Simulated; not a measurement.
Values are calculated unless marked as measured or tabulated.
Question: The americium ion Am2+, [Rn] 5f7. Code: a radial shooting solver on a logarithmic mesh with Libxc functionals. Model: non-relativistic Kohn-Sham, LDA (Slater exchange, Perdew-Wang correlation), spin-polarised, spherical densities, point nucleus. Every spin shell is full or empty, so the densities are truly spherical. Functionals are evaluated on that one density, not self-consistently. Rank these orbital-free kinetic functionals by their error against the exact value of the orbitals, and give that value: Thomas-Fermi, von Weizsacker, TF + vW, TF + vW/9, TF + vW/5, APBEK, Perdew 92, Thakkar, LKT, PG1, DePristo-Kress, Ernzerhof.

Answer: Exact: 27681.9 hartree. From best to worst, with 100 (|E| - |E exact|)/|E exact| (equal figures are ties): APBEK +0.06, DePristo-Kress -0.19, Ernzerhof -0.45, Perdew 92 -0.64, TF + vW/9 -0.64, Thakkar -0.81, TF + vW/5 +2.33, Thomas-Fermi -4.35, PG1 +11.61, LKT +14.92, TF + vW +29.04, von Weizsacker -66.61.

Timing: the run behind this needed 0.73 s of wall time on one thread (processor not recorded).
